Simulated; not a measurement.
Reactions of C3H8OSi, SMILES `CC(C)O[SiH]`.

Gas-phase electronic energies from the program, PBE0-D4/def2-TZVP geometries. CCSD(T)/CBS adds triple-zeta CCSD(T) − MP2 to the extrapolated MP2 energy (def2 sets, frozen cores). This one scheme is used for every species, atoms too. DFT in def2-TZVPP. Open shells (•) are unrestricted, without spin–orbit coupling. Spin–orbit coupling would lower the free atoms: a little for C, O, Si. Each species was taken in one conformer, which may not be the lowest.

| reaction | ωB97X-V (kJ/mol) | PBE-D4 (kJ/mol) |
| --- | --- | --- |
| `CC(C)O[SiH]` → `O[SiH]` + propene | 89 | 81 |
| `CC(C)O[SiH]` → `CC(C)[O]`• + `[SiH]`• | 467 | 461 |
| `CC(C)O[SiH]` + `[AlH2][Cl]` → `C[CH](C)[AlH][Cl]` + `O[SiH]` | -38 | -45 |
| `CC(C)O[SiH]` → 3 C• + 8 H• + O• + Si• | 4959 | 5030 |
| `CC(C)O[SiH]` + CH₄ → `CC(C)C` + `O[SiH]` | -15 | -13 |
| `CC(C)O[SiH]` → `[SiH2]` + acetone | 213 | 209 |

Give the CCSD(T)/CBS values in the same order. (Best estimate.)

The program gave: 74, 485, -45, 4953, -20, 216 kJ/mol.

Largest T1 diagnostic: 0.034, for `[SiH]`•, so its coupled-cluster energy is less sure.

Wall times of runs on species here (2 to 14 atoms): PBE-D4/def2-TZVPP single point (11 runs), 0.3 to 5.5 s each; PBE0-D4/def2-TZVP vibrational analysis (11 runs), 0.9 s to 3.2 min each. They ran on 2 to 4 threads of various AMD EPYC, Arm Neoverse and Intel Xeon processors (where recorded). Some hosts were shared, so the times are rough. The program was a development build.
